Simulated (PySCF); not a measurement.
How methods differ on the ionisation energy of Bk⁶⁰⁺

Bk⁶⁰⁺ [Kr] 4d1 (2D) → Bk⁶¹⁺ [Kr] (1S), as a difference of total energies. All numbers are calculated (PySCF 2.14, scalar relativity by spin-free X2C-1e, in an uncontracted even-tempered set (18 s from 9.2 bohr⁻², ratio 2.5; 14 p from 12 bohr⁻², ratio 2.5; 8 d from 12 bohr⁻², ratio 2.5; 4 f from 48 bohr⁻², ratio 2.7; 3 g from 73 bohr⁻², ratio 2.7)). Correlated levels: outer shells: [Ar] 3d10 frozen; virtual orbitals above 40 to 60 times the deepest correlated orbital energy dropped. The calculations carry no spin-orbit coupling.

```tsv
method	ionisation energy (eV)
UHF	3831.1
BLYP	3834.7
B2PLYP	3833.1
MP2 (outer shells)	3830.8
SCS-MP2 (outer shells)	3830.9
```

Breit and QED terms and the two-electron picture change are absent.

The reference lies between the lowest fine-structure levels, while these numbers refer to the centres of the terms.

For comparison: 3877 ± 10 eV (theoretical estimate listed by NIST; NIST Atomic Spectra Database, ionization energies).
